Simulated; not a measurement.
```yaml
crystal:
  periodic: [false, false, false]
  atoms:
    - {symbol: O, position_ang: [-0.798322, -0.782958, 0.534415]}
    - {symbol: Si, position_ang: [0.119664, -0.442409, 0.317875]}
    - {symbol: O, position_ang: [0.662944, -1.109116, -0.408482]}
    - {symbol: Si, position_ang: [0.080548, 0.905345, -0.267145]}
    - {symbol: F, position_ang: [-0.733601, 0.943831, -0.790002]}
    - {symbol: H, position_ang: [-1.201964, -0.691850, 0.153443]}
    - {symbol: H, position_ang: [0.635428, -0.415637, 1.100461]}
    - {symbol: H, position_ang: [0.787434, -1.748606, -0.245857]}
    - {symbol: H, position_ang: [0.031747, 1.808596, 0.348035]}
    - {symbol: H, position_ang: [0.763895, 1.078441, -0.812499]}
basis:
  gaussian: {orbitals: STO-3G}
hamiltonian: {xc: {name: wB97X-V}}
```

```sh
$ dft run in.yaml --threads 4 --pin off --events-out ev --progress --plain --max-ram 10444MiB
```

It prints (some lines left out):

```
Functional definition: wB97X-V
493 factors; integrals over basis functions are off by at most 4.6e-5 eV
187 factors; integrals over basis functions are off by at most 8.4e-7 eV
mean field evaluation 1: about -22224.5738 eV, gradient 2.5e1 eV
mean field evaluation 2: about -22226.1866 eV, gradient 4.9e0 eV
mean field evaluation 4: about -22226.2478 eV, gradient 1.6e-1 eV
mean field evaluation 8: about -22226.2573 eV, gradient 4.2e-3 eV
mean field -22226.25731723 eV, -816.7998909097 hartree, gradient 6.5e-5 eV, S^2 0.000000; 0 other end points of the search recorded, 0 dependent functions left out
reference -22226.25731629 eV, -816.7998908754 hartree; 29, 29 occupied and 9, 9 virtual orbitals, 493 factors
Total energy: -22226.25731629 eV, -816.7998908754 hartree
```

(1) What is wrong with this run?

Answers

(1) The geometry is squeezed to about two thirds of its size. The run converged. The result belongs to that input, not to the molecule as meant.
